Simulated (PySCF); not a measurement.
A geometry optimisation, step by step.

Compound: [(Me)2Al]2O, C4H12Al2O.
Bonds: Al1–C2, Al1–C3, Al1–O4, O4–Al5, Al5–C6, Al5–C7. Hydrogens: H8, H9, H10 on C2; H11, H12, H13 on C3; H14, H15, H16 on C6; H17, H18, H19 on C7.

Computed by this run: PBE0-D3(BJ)/def2-SVP geometry optimisation, gas phase in PySCF; density fitting, grid level 1; the optimiser is geomeTRIC in internal coordinates, started from a GFN2-xTB structure with every atom displaced at random (about 0.03 Å). 9 of its 13 geometries are shown. The frame can shift and turn from step to step; on so coarse a grid that alone can change the energy by a few meV, and forces under 0.02 eV/Å are noise.

Step 0: E = -19565.8399 eV, largest atomic force 3.256 eV/Å
```
atom  x, y, z in Å  |  force x, y, z in eV/Å
Al1     0.647   -1.564    0.580   -1.137   1.694  -0.112
C2      0.188   -1.944    2.469    1.105   0.696   0.245
C3      1.531   -2.610   -0.773    2.118   2.242   1.042
O4      0.092    0.000   -0.006    0.031  -0.768   0.339
Al5    -0.597    1.456   -0.591    0.271   0.213   0.295
C6     -2.452    2.003   -0.026    1.826  -1.077   1.649
C7      0.676    2.538   -1.706   -2.822   1.364   0.674
H8      0.660   -1.159    3.140   -0.516  -0.454  -0.622
H9      0.621   -2.877    2.827    0.128  -0.524   0.078
H10    -0.878   -1.978    2.706   -0.330   0.137  -0.103
H11     0.921   -2.962   -1.534   -1.561  -0.594  -2.050
H12     2.418   -2.036   -1.199   -1.058  -0.463   0.233
H13     1.949   -3.456   -0.313    0.876  -1.754   0.828
H14    -2.613    2.005    1.088    0.394   0.030  -0.665
H15    -2.722    2.949   -0.385   -0.436   2.023  -0.712
H16    -3.188    1.331   -0.383   -1.066  -1.191  -0.687
H17     0.212    3.530   -2.013    0.471  -0.847   0.332
H18     0.887    2.025   -2.606    0.498  -0.916  -1.445
H19     1.583    2.742   -1.190    1.210   0.190   0.681
```

Step 2: E = -19566.4254 eV, largest atomic force 0.169 eV/Å
```
atom  x, y, z in Å  |  force x, y, z in eV/Å
Al1     0.599   -1.484    0.562   -0.065  -0.028  -0.047
C2      0.239   -1.930    2.430    0.133  -0.004   0.078
C3      1.512   -2.679   -0.689    0.101  -0.054   0.124
O4      0.092    0.041   -0.007   -0.048  -0.024  -0.020
Al5    -0.563    1.511   -0.574    0.118  -0.016   0.048
C6     -2.390    1.965   -0.056   -0.076   0.040  -0.091
C7      0.599    2.634   -1.674   -0.128   0.009  -0.010
H8      0.676   -1.161    3.090   -0.032   0.004   0.011
H9      0.666   -2.900    2.734   -0.035   0.004  -0.022
H10    -0.841   -1.952    2.654   -0.017   0.008  -0.031
H11     0.848   -3.033   -1.497    0.001   0.024   0.015
H12     2.351   -2.151   -1.174   -0.018  -0.005  -0.050
H13     1.929   -3.566   -0.183   -0.052   0.034  -0.064
H14    -2.504    1.946    1.041    0.004   0.001   0.022
H15    -2.701    2.962   -0.411    0.002  -0.053   0.024
H16    -3.114    1.230   -0.454    0.032   0.035   0.015
H17     0.131    3.591   -1.955    0.017   0.023  -0.002
H18     0.869    2.111   -2.608    0.045   0.016   0.038
H19     1.540    2.859   -1.145    0.020  -0.013  -0.036
```

Step 3: E = -19566.4305 eV, largest atomic force 0.099 eV/Å
```
atom  x, y, z in Å  |  force x, y, z in eV/Å
Al1     0.598   -1.488    0.563    0.042  -0.066   0.023
C2      0.263   -1.923    2.440    0.024   0.030   0.003
C3      1.499   -2.695   -0.688    0.001   0.012   0.005
O4      0.093    0.035   -0.007   -0.062   0.055  -0.054
Al5    -0.554    1.513   -0.567    0.022  -0.028   0.021
C6     -2.394    1.956   -0.075   -0.009   0.020  -0.023
C7      0.596    2.655   -1.658    0.018   0.000   0.002
H8      0.699   -1.153    3.099   -0.002  -0.011   0.006
H9      0.680   -2.897    2.740   -0.003  -0.006   0.006
H10    -0.818   -1.938    2.661   -0.006  -0.003  -0.012
H11     0.816   -3.042   -1.483   -0.008   0.005   0.019
H12     2.328   -2.176   -1.200   -0.003  -0.008   0.003
H13     1.913   -3.588   -0.193   -0.008   0.004  -0.016
H14    -2.520    1.930    1.021   -0.013  -0.003   0.000
H15    -2.709    2.951   -0.427    0.010  -0.013   0.008
H16    -3.106    1.219   -0.487    0.006  -0.003   0.009
H17     0.127    3.612   -1.937   -0.002   0.000   0.002
H18     0.886    2.139   -2.590   -0.007   0.005   0.003
H19     1.537    2.882   -1.129   -0.002   0.009  -0.003
```

Step 4: E = -19566.4320 eV, largest atomic force 0.061 eV/Å
```
atom  x, y, z in Å  |  force x, y, z in eV/Å
Al1     0.603   -1.492    0.565    0.045  -0.012   0.029
C2      0.284   -1.913    2.448   -0.006   0.018  -0.017
C3      1.484   -2.704   -0.693   -0.024   0.015  -0.025
O4      0.093    0.030   -0.008   -0.041   0.025  -0.038
Al5    -0.550    1.510   -0.564   -0.006  -0.012   0.003
C6     -2.398    1.945   -0.092    0.010   0.000   0.007
C7      0.600    2.667   -1.639    0.054  -0.001   0.011
H8      0.725   -1.142    3.104    0.006  -0.009   0.002
H9      0.695   -2.889    2.750    0.005  -0.005   0.013
H10    -0.797   -1.921    2.671    0.001  -0.003  -0.004
H11     0.782   -3.045   -1.474   -0.010   0.000   0.010
H12     2.305   -2.192   -1.224    0.001  -0.005   0.015
H13     1.898   -3.601   -0.208    0.010  -0.011   0.003
H14    -2.539    1.913    1.002   -0.010  -0.001  -0.004
H15    -2.712    2.941   -0.443    0.005   0.006  -0.002
H16    -3.101    1.208   -0.517   -0.004  -0.010   0.001
H17     0.127    3.622   -1.916   -0.010  -0.003   0.001
H18     0.902    2.159   -2.572   -0.017   0.000  -0.008
H19     1.537    2.897   -1.104   -0.009   0.009   0.005
```

Step 6: E = -19566.4367 eV, largest atomic force 0.103 eV/Å
```
atom  x, y, z in Å  |  force x, y, z in eV/Å
Al1     0.629   -1.499    0.567    0.009   0.102   0.008
C2      0.429   -1.844    2.482   -0.056  -0.026  -0.021
C3      1.361   -2.769   -0.722   -0.070  -0.009  -0.046
O4      0.083    0.007   -0.026    0.052  -0.082   0.036
Al5    -0.544    1.499   -0.558   -0.062   0.058  -0.041
C6     -2.432    1.881   -0.211    0.022  -0.053   0.045
C7      0.635    2.733   -1.512    0.064   0.008   0.031
H8      0.919   -1.071    3.097    0.014   0.009  -0.008
H9      0.819   -2.826    2.794    0.017   0.006   0.001
H10    -0.643   -1.815    2.746    0.015   0.002   0.024
H11     0.561   -3.091   -1.411    0.005  -0.013  -0.023
H12     2.139   -2.306   -1.352    0.010   0.005   0.011
H13     1.783   -3.677   -0.267    0.030  -0.015   0.035
H14    -2.667    1.799    0.864    0.013   0.005  -0.005
H15    -2.737    2.884   -0.546   -0.012   0.033  -0.017
H16    -3.080    1.148   -0.721   -0.013  -0.004  -0.020
H17     0.141    3.682   -1.776   -0.012  -0.009  -0.004
H18     1.007    2.279   -2.446   -0.013  -0.009  -0.017
H19     1.532    2.979   -0.918   -0.012  -0.007   0.011
```

Step 8: E = -19566.4433 eV, largest atomic force 0.090 eV/Å
```
atom  x, y, z in Å  |  force x, y, z in eV/Å
Al1     0.640   -1.496    0.554   -0.047   0.033  -0.019
C2      0.621   -1.753    2.492   -0.019  -0.013   0.018
C3      1.182   -2.857   -0.737   -0.026  -0.024  -0.011
O4      0.059   -0.013   -0.059    0.068  -0.036   0.046
Al5    -0.555    1.493   -0.568   -0.025   0.038  -0.015
C6     -2.476    1.809   -0.382   -0.007  -0.025  -0.014
C7      0.679    2.806   -1.331   -0.032   0.001   0.009
H8      1.193   -0.974    3.024    0.004   0.014  -0.013
H9      1.012   -2.732    2.811    0.005   0.005  -0.017
H10    -0.418   -1.677    2.858    0.013   0.000   0.021
H11     0.295   -3.181   -1.311    0.019  -0.012  -0.020
H12     1.900   -2.461   -1.475    0.003   0.009  -0.006
H13     1.623   -3.757   -0.281    0.007   0.011   0.018
H14    -2.816    1.656    0.657    0.016   0.002   0.007
H15    -2.774    2.824   -0.687   -0.009   0.002  -0.002
H16    -3.048    1.094   -0.999   -0.002   0.010  -0.004
H17     0.172    3.751   -1.586    0.012   0.004  -0.003
H18     1.143    2.418   -2.254    0.013  -0.003   0.004
H19     1.505    3.044   -0.641    0.006  -0.014   0.001
```

Step 9: E = -19566.4482 eV, largest atomic force 0.093 eV/Å
```
atom  x, y, z in Å  |  force x, y, z in eV/Å
Al1     0.621   -1.495    0.537   -0.044  -0.076  -0.021
C2      0.764   -1.691    2.478    0.034   0.018   0.012
C3      1.050   -2.915   -0.738    0.021  -0.013   0.023
O4      0.026   -0.022   -0.080    0.002   0.060   0.011
Al5    -0.581    1.492   -0.578    0.033  -0.024   0.026
C6     -2.515    1.773   -0.515   -0.022   0.023  -0.059
C7      0.699    2.840   -1.183   -0.082   0.000  -0.044
H8      1.397   -0.903    2.920   -0.003   0.004  -0.006
H9      1.180   -2.663    2.786   -0.008  -0.003  -0.006
H10    -0.229   -1.588    2.949   -0.001  -0.005   0.002
H11     0.130   -3.267   -1.238    0.019  -0.001   0.005
H12     1.720   -2.556   -1.538   -0.006   0.007  -0.005
H13     1.526   -3.790   -0.267   -0.018   0.019  -0.011
H14    -2.919    1.568    0.490    0.000  -0.005   0.009
H15    -2.809    2.798   -0.795    0.006  -0.025   0.015
H16    -3.032    1.082   -1.204    0.005   0.008   0.021
H17     0.209    3.793   -1.438    0.028   0.015   0.007
H18     1.236    2.493   -2.083    0.019   0.002   0.022
H19     1.465    3.047   -0.417    0.017  -0.004   0.002
```

Step 10: E = -19566.4495 eV, largest atomic force 0.079 eV/Å
```
atom  x, y, z in Å  |  force x, y, z in eV/Å
Al1     0.608   -1.497    0.531   -0.022  -0.074  -0.018
C2      0.820   -1.670    2.468    0.028   0.019   0.005
C3      1.001   -2.935   -0.736    0.019   0.000   0.018
O4      0.010   -0.025   -0.085   -0.014   0.061   0.006
Al5    -0.593    1.492   -0.579    0.033  -0.033   0.022
C6     -2.529    1.762   -0.566   -0.013   0.026  -0.045
C7      0.702    2.851   -1.127   -0.056   0.006  -0.041
H8      1.474   -0.878    2.872   -0.003   0.000  -0.002
H9      1.247   -2.640    2.769   -0.006  -0.004   0.000
H10    -0.151   -1.559    2.981   -0.004  -0.005  -0.002
H11     0.073   -3.301   -1.208    0.011   0.001   0.008
H12     1.650   -2.586   -1.557   -0.005   0.004  -0.002
H13     1.494   -3.800   -0.261   -0.016   0.012  -0.012
H14    -2.956    1.539    0.427   -0.004  -0.005   0.005
H15    -2.823    2.790   -0.836    0.007  -0.021   0.013
H16    -3.025    1.080   -1.278    0.004   0.002   0.018
H17     0.224    3.810   -1.382    0.020   0.011   0.007
H18     1.268    2.517   -2.013    0.011   0.001   0.016
H19     1.444    3.043   -0.334    0.011  -0.001   0.004
```

Step 12: E = -19566.4504 eV, largest atomic force under 0.02 eV/Å
```
atom  x, y, z in Å  |  force x, y, z in eV/Å
Al1     0.596   -1.502    0.534    0.005   0.000  -0.008
C2      0.829   -1.672    2.469    0.000  -0.003  -0.003
C3      0.994   -2.932   -0.739   -0.001   0.001   0.000
O4      0.004   -0.022   -0.073   -0.004   0.009   0.016
Al5    -0.596    1.493   -0.575    0.001  -0.006  -0.009
C6     -2.533    1.761   -0.574    0.003   0.000   0.005
C7      0.700    2.851   -1.122    0.005   0.001   0.001
H8      1.485   -0.877    2.862    0.001   0.000  -0.001
H9      1.261   -2.641    2.766    0.001   0.001   0.003
H10    -0.136   -1.563    2.994   -0.001   0.000  -0.002
H11     0.068   -3.304   -1.211   -0.002   0.000   0.001
H12     1.636   -2.572   -1.560    0.000   0.001   0.001
H13     1.494   -3.794   -0.270    0.002  -0.003  -0.002
H14    -2.962    1.540    0.419   -0.002   0.000  -0.001
H15    -2.827    2.787   -0.846    0.001   0.001  -0.001
H16    -3.025    1.075   -1.283   -0.001  -0.002  -0.002
H17     0.235    3.815   -1.383   -0.002  -0.001   0.000
H18     1.276    2.511   -2.000   -0.001   0.000  -0.001
H19     1.438    3.039   -0.324   -0.002   0.000   0.001
```

Task: Summarise the path.

Result: The energy falls by 58.91 kJ/mol from step 0 to step 12; nine tenths of that is first reached at step 1. It falls at every step. The largest force goes from 3.256 to under 0.02 eV/Å. Among the bonds C3–H11 changes most, from 1.036 to 1.104 Å; the atoms move by 0.731 Å rms after alignment.

Task: Follow the three bonds and two angles with the largest change from start to end.

Result: 
```
step  E above end (kJ/mol)  largest force (eV/Å)  C3–H11 (Å)  Al5–C6 (Å)  C6–H15 (Å)  C2–Al1–C3 (°)  C3–Al1–O4 (°)
   0                 58.91                 3.256       1.036       2.014       1.047          132.2          113.2
   1                  4.37                 0.490       1.101       1.955       1.103          123.4          118.3
   2                  2.42                 0.169       1.103       1.953       1.103          123.9          118.2
   3                  1.92                 0.099       1.104       1.956       1.102          123.7          118.3
   4                  1.78                 0.061       1.104       1.956       1.101          124.0          118.2
   5                  1.55                 0.080       1.104       1.957       1.101          124.5          117.9
   6                  1.32                 0.103       1.104       1.957       1.100          124.8          117.6
   7                  1.01                 0.136       1.105       1.957       1.101          124.8          117.5
   8                  0.69                 0.090       1.105       1.956       1.101          124.5          117.5
   9                  0.21                 0.093       1.105       1.955       1.102          123.9          117.9
  10                  0.09                 0.079       1.104       1.955       1.102          123.6          118.1
  11                  0.01                 0.030       1.104       1.955       1.102          123.6          118.3
  12                  0.00            under 0.02       1.104       1.956       1.101          123.8          118.2
```

What follows is the cost of the whole optimisation. The run took 3.0 min wall on one thread of an Arm Neoverse V1, shared host with 64 logical CPUs at a one-minute load of 31, and the process peaked at 0.77 GiB of memory.
